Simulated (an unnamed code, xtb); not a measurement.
# Two isomers of C4H2N2O

Structure X is `N#Cc1cnco1`, a singlet and structure Y is `N#Cc1cocn1`, a singlet. Both are isolated molecules in the gas phase, relaxed with PBE-D3(BJ)/def2-SVP.

X (Å):

```xyz
9

C    -1.1289   -2.0965    0.5404
C    -1.0910   -0.6845    0.4649
C    -1.6332    0.2401   -0.4111
C    -0.5508    1.3165    1.0670
N    -1.1811   -3.2700    0.5730
N    -1.2739    1.5066   -0.0048
O    -0.3900    0.0171    1.4218
H    -2.2521    0.0510   -1.2959
H    -0.0646    2.0632    1.7066
```

Y (Å):

```xyz
9

C    -1.1635   -2.1065    0.6052
C    -1.0543   -0.6862    0.5382
C    -1.7653    0.1782   -0.2730
C    -0.3795    1.2833    0.9637
N    -1.2687   -3.2744    0.6450
N    -0.1692    0.0527    1.3240
O    -1.3357    1.4380   -0.0028
H    -2.5448    0.0554   -1.0302
H     0.1027    2.1978    1.3286
```

Energies in hartree; the thermal terms are from PBE-D3(BJ)/def2-SVP harmonic frequencies (ideal gas, rigid rotor, one conformer each, 298.15 K, 1 atm) and include the zero-point energy:

```
                              X           Y
E, CCSD(T)/def2-SVP  −337.155903  −337.157878
    E, MP2/def2-SVP  −337.095017  −337.097320
  E, MP2/def2-TZVPP  −337.706593  −337.708620
  zero-point energy     0.055894     0.055848
       H(298 K) − E     0.062070     0.062024
       G(298 K) − E     0.026743     0.026704
```

Q: Correct the CCSD(T) difference for the basis set by the MP2 change, then work out ΔE, ΔE₀, ΔH and ΔG for X → Y in kJ/mol (1 Eh = 2625.50 kJ/mol) and the equilibrium ratio [Y]/[X].

A: 1. Differences Y − X: CCSD(T) −0.001975, MP2 in the small set −0.002303, MP2 in the large set −0.002027 Eh.
2. ΔE = −0.001975 + (−0.002027 − (−0.002303)) = −0.001699 Eh = −4.46 kJ/mol.
3. ΔE₀ = ΔE + ΔZPE = −0.001699 + (−0.000046) Eh = −4.58 kJ/mol.
4. ΔH = ΔE + (−0.000046) Eh = −4.58 kJ/mol.
5. ΔG = ΔE + (−0.000039) Eh = −4.56 kJ/mol, so ΔS = (ΔH − ΔG)/T = −0.1 J/(mol K).
6. kT = 0.9442 mEh, so K = [Y]/[X] = exp(−ΔG/kT) = exp(+1.84) ≈ 6.3.

Structure Y is favoured at this temperature. An error of 4 kJ/mol in ΔG would change K by a factor of 5. Mirror images and further conformers aren't counted.

As drawn, both hold the same kinds of bond in the same numbers.

Other levels gave ΔE = +0.2 (GFN2-xTB); −7.3 (HF/STO-3G, GFN2-xTB geometries); −1.1 (r2SCAN-D4/def2-SVP, GFN2-xTB geometries); −0.2 (PBE-D3(BJ)/def2-SVP); −7.1 (HF/def2-SVP); −6.0 (MP2/def2-SVP); −5.2 (CCSD(T)/def2-SVP) kJ/mol. The correlated steps freeze 7 core orbitals. Programs: unnamed code, xtb 6.7.1.

Wall time of the runs with 9 atoms in the input: unnamed code (12 runs), 0.22 to 72 s each. They ran on 2 threads of Intel Xeon at 2.7 GHz. The times give a sense of scale. The hosts were shared with other jobs. The unnamed code was a development build.
